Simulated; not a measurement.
Someone proposes this structure and relaxes it. Digermane (intended: SMILES [GeH3][GeH3]), torsions set: H3-Ge1-Ge2-H6 = 0 deg; pre-relaxed with PBE/def2-TZVP. The geometry shown is the pre-relaxed one.

```xyz
8

Ge    -1.2152     0.1205    -0.0208
Ge     1.2152    -0.1204     0.0208
H     -1.8279    -0.7338    -1.1561
H     -1.6124     1.5974    -0.2554
H     -1.8313    -0.3412     1.3214
H      1.6864    -1.0829    -1.0953
H      1.6830    -0.6884     1.3820
H      1.9022     1.2490    -0.1963
```
Charge 0, spin multiplicity 1.

The numbers are results of frozen-core MP2/def2-TZVP, restricted as run, not measurements.

After 5 energy evaluations the energy has fallen by 0.62 kcal/mol and the intended bonds are there. The end point (D3h): first-order saddle, 115i cm⁻¹. The set torsions now read 0°. The lowest imaginary mode moves all six hydrogens equally, twisting the two GeH3 groups against each other. The symmetry of the start probably held the run here.
Displaced along the imaginary mode, the structure relaxes by a further 0.78 kcal/mol and now the bonds are those of the previous point (now against before: another conformation, H–Ge–Ge–H torsions 60° against 0/120°). The end point (D3d): minimum. The set torsions now read -60°.

Final geometry:
```xyz
8

Ge    -1.1951     0.1185    -0.0203
Ge     1.1951    -0.1185     0.0204
H     -1.7201    -0.0537    -1.4447
H     -1.5990     1.5025     0.4851
H     -1.8474    -0.9368     0.8715
H      1.5990    -1.5029    -0.4841
H      1.7202     0.0546     1.4446
H      1.8473     0.9362    -0.8721
```

Bonds are judged by distance (1.2 times the sum of covalent radii, 1.32 for bridging hydrogen, 1.5 where pieces are held stiffly; atoms across a flat four-ring of two O, N, S or halogen bridges, and doubly bridged s-block atoms, are not joined).
